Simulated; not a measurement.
Es3+, 96 electrons, occupied as [Rn] 5f9 7f1 (not the ground configuration). Method: scalar-relativistic Kohn-Sham, SCAN, spin-polarised, spherical densities, finite nucleus; open shells are filled with parallel spins first (spin-orbit coupling, left out, can overturn this in heavy ions); meta-GGA in the generalised Kohn-Sham scheme; Fermi nuclear charge, rms radius 5.85 fm (estimated from 0.836 A^(1/3) + 0.57 fm); computed with a radial shooting solver on a logarithmic mesh with Libxc functionals.

Radial electron density D(r) = 4 pi r^2 rho(r):

| r (bohr) | D(r) (e/bohr) | spin D(r) |
|---|---|---|
| 0.0005069 | 13.95 | -0.0000474 |
| 0.000715 | 21.72 | -0.0000732 |
| 0.001009 | 33.12 | -0.000110 |
| 0.001411 | 48.75 | -0.000161 |
| 0.001991 | 69.88 | -0.000227 |
| 0.002808 | 95.35 | -0.000310 |
| 0.003961 | 121.5 | -0.000412 |
| 0.005543 | 141.0 | -0.000558 |
| 0.007819 | 146.6 | -0.000871 |
| 0.01103 | 136.5 | -0.00164 |
| 0.01556 | 127.5 | -0.00325 |
| 0.02177 | 145.8 | -0.00539 |
| 0.03071 | 187.4 | -0.00593 |
| 0.04332 | 194.3 | -0.0000650 |
| 0.0611 | 160.5 | 0.0267 |
| 0.0855 | 175.8 | 0.155 |
| 0.1206 | 187.6 | 0.625 |
| 0.1701 | 128.4 | 1.41 |
| 0.24 | 141.9 | 1.40 |
| 0.3358 | 110.5 | 0.156 |
| 0.4737 | 53.39 | 0.898 |
| 0.6682 | 47.37 | 4.74 |
| 0.9425 | 27.34 | 5.45 |
| 1.329 | 14.38 | 2.78 |
| 1.86 | 5.325 | 0.722 |
| 2.624 | 0.7971 | 0.159 |
| 3.702 | 0.08186 | 0.0604 |
| 5.222 | 0.007350 | 0.00723 |
| 7.307 | 0.1693 | 0.169 |
| 10.31 | 0.1029 | 0.103 |
| 14.54 | 0.004344 | 0.00434 |

D(r) has 5 maxima, at r = 0.00733, 0.0378, 0.108, 0.260, 8.04 bohr, and minima at 0.0153, 0.0673, 0.187 bohr, inside which lie 1.82, 10.77, 30.27 electrons.

The run behind this needed 0.36 s on one thread (processor not recorded).
